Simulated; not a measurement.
## Molecular dynamics of H$_{6}$OSSi$_{3}$

Input file:

```yaml
crystal:
  periodic: [false, false, false]
  atoms:
    - { symbol: O, position_ang: [-1.927685, 1.920068, 0.691171] }
    - { symbol: Si, position_ang: [-0.306086, 1.401567, 0.291218] }
    - { symbol: Si, position_ang: [0.454799, -0.766286, 1.054352] }
    - { symbol: Si, position_ang: [0.788598, -1.24877, -1.275604] }
    - { symbol: S, position_ang: [-0.018298, 0.819834, -1.933528] }
    - { symbol: H, position_ang: [-2.694424, 1.33766, 0.478535] }
    - { symbol: H, position_ang: [0.495293, 2.622723, 0.658781] }
    - { symbol: H, position_ang: [1.700012, -0.76873, 1.913568] }
    - { symbol: H, position_ang: [-0.613208, -1.602597, 1.725211] }
    - { symbol: H, position_ang: [-0.040029, -2.360866, -1.875549] }
    - { symbol: H, position_ang: [2.226528, -1.411603, -1.707555] }
basis:
  gaussian: { orbitals: "6-31G" }
hamiltonian:
  xc: blyp
  dispersion: d4
md:
  timestep: 1.0
  n_steps: 150
  ensemble: nvt_nose_hoover
  temperature: 500.0
  initial_velocities: maxwell_boltzmann
  seed: 109218
  nose_hoover: { tau: 50.0, chain_length: 3 }
scf:
  lower_state_search: "off"
```

Launched with:

```bash
$ dft run input.yaml --threads 1 --pin off --max-ram 2048MiB --backend cpu --events-out ev --progress --plain --runs-dir out
```

It starts from a relaxed structure.

Output, in part (step lines, the closing report, with atoms numbered from 0):

```
md step     0: t =     0.00 fs  T =   500.0 K  F+E_penalty+E_count = -36609.11704004 eV  E_kin = 0.581670 eV  conserved = -36608.53537005 eV  (17 SCF iters)
[... lines left out ...]
Total energy: -36608.60612917 eV, -1345.3414610425 hartree
Atom 0 at    -1.636773     2.445830     0.695746 Å, force     1.397754     0.167376     0.417928 eV/Å
Atom 1 at    -0.362416     1.340308     0.318467 Å, force     0.696745    -0.337159    -0.073810 eV/Å
Atom 2 at     0.246230    -1.053514     1.025732 Å, force     0.531823     1.352635    -0.694853 eV/Å
Atom 3 at     1.166464    -1.005601    -1.268515 Å, force     0.519530    -0.697483    -0.102459 eV/Å
Atom 4 at    -0.310897     0.615950    -1.930417 Å, force    -0.083316     0.185347    -0.148386 eV/Å
Atom 5 at    -2.562448     2.396445     0.490646 Å, force    -1.534720    -0.331415    -0.366709 eV/Å
Atom 6 at     0.846920     2.267643     0.586812 Å, force    -0.326586    -0.349524    -0.052727 eV/Å
Atom 7 at     1.381489    -0.964400     2.019422 Å, force    -0.183897    -0.290150     0.327672 eV/Å
Atom 8 at    -0.916790    -1.953128     1.307372 Å, force     0.002908    -0.241140     0.084113 eV/Å
Atom 9 at     1.239847    -2.337178    -2.065800 Å, force    -0.497826     0.504584     0.172981 eV/Å
Atom 10 at     2.626589    -0.518696    -1.476330 Å, force    -0.522414     0.036929     0.436249 eV/Å
Dipole moment:    -0.149967    -0.406846     0.465152 e Å
```

The steps, from the saved trajectory:

```
time (fs)  T (K)  potential energy less start (eV)  conserved less start (meV/atom)
      0.0    500                             0.000                             0.00
      5.0    365                             0.159                             0.19
     10.0    224                             0.325                             0.21
     15.0    208                             0.348                             0.25
     20.0    233                             0.328                             0.34
     25.0    240                             0.331                             0.26
     30.0    217                             0.373                             0.33
     35.0    283                             0.315                             0.30
     40.0    374                             0.235                             0.15
     45.0    364                             0.282                             0.25
     50.0    366                             0.312                             0.18
     55.0    411                             0.292                             0.11
     60.0    378                             0.367                             0.25
     65.0    253                             0.538                             0.30
     70.0    226                             0.586                             0.40
     75.0    321                             0.495                             0.45
     80.0    374                             0.455                             0.37
     85.0    352                             0.502                             0.52
     90.0    458                             0.398                             0.45
     95.0    598                             0.255                             0.25
    100.0    521                             0.366                             0.39
    105.0    429                             0.483                             0.25
    110.0    463                             0.454                             0.19
    115.0    473                             0.457                             0.25
    120.0    371                             0.588                             0.22
    125.0    236                             0.757                             0.50
    130.0    332                             0.657                             0.50
    135.0    519                             0.459                             0.43
    140.0    554                             0.446                             0.57
    145.0    509                             0.522                             0.56
    150.0    535                             0.511                             0.45
```

All steps were run. The conserved energy stayed within 0.58 meV per atom of its start (net change 0.45 meV per atom), so the integration is sound. The mean temperature of the second half is 11 % below the set value. A run of 0.15 ps of so small a system gives no equilibrium averages. Limits of this set-up: no polarisation functions.

The same pairs are bonded in the first frame and the last. Pairs count as bonded within 1.25 times the sum of covalent radii (0.12 Å more for H–H).

Last frame:

```xyz
11
Properties=species:S:1:pos:R:3
O -1.637 2.446 0.696
Si -0.362 1.340 0.319
Si 0.246 -1.054 1.026
Si 1.167 -1.006 -1.268
S -0.311 0.616 -1.930
H -2.562 2.396 0.491
H 0.847 2.268 0.587
H 1.381 -0.964 2.019
H -0.917 -1.953 1.307
H 1.240 -2.337 -2.066
H 2.627 -0.519 -1.476
```

Run time: 6.9 min on 1 thread of Arm Neoverse V2, with other jobs on the host, peak memory 0.11 GiB.
